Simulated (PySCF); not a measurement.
## Cm²⁺: ionisation energy

Cm²⁺ [Rn] 5f8 (7F) → Cm³⁺ [Rn] 5f7 (8S), as a difference of total energies. Computed with PySCF 2.14 in cc-pVDZ-X2C, with the spin-free X2C one-electron Hamiltonian (Gaussian nucleus). Correlated levels: valence: [Xe] 4f14 5d10 frozen; valence and next inner shell: [Kr] 4d10 4f14 frozen. The calculations carry no spin-orbit coupling.

```json
{"method": "UHF", "ionisation energy (eV)": "16.968"}
{"method": "LDA", "ionisation energy (eV)": "21.394"}
{"method": "PBE", "ionisation energy (eV)": "21.177"}
{"method": "PBE0", "ionisation energy (eV)": "20.474"}
{"method": "r2SCAN", "ionisation energy (eV)": "20.643"}
{"method": "MP2 (valence)", "ionisation energy (eV)": "19.655"}
{"method": "SCS-MP2 (valence)", "ionisation energy (eV)": "19.612"}
{"method": "MP2 (valence and next inner shell)", "ionisation energy (eV)": "19.759"}
{"method": "SCS-MP2 (valence and next inner shell)", "ionisation energy (eV)": "19.578"}
```

How much does correlation contribute at MP2 (valence and next inner shell)?

19.759 − (16.968) = 2.791 eV, measured against UHF.

A first-order spin-orbit estimate (lowest level to lowest level, LS coupling) adds 0.590 eV.

Errors of the correlated levels include the incompleteness of this basis and the frozen core.

For comparison: 20.1 ± 0.4 eV (semi-empirical (NIST evaluation); NIST Atomic Spectra Database, ionization energies).
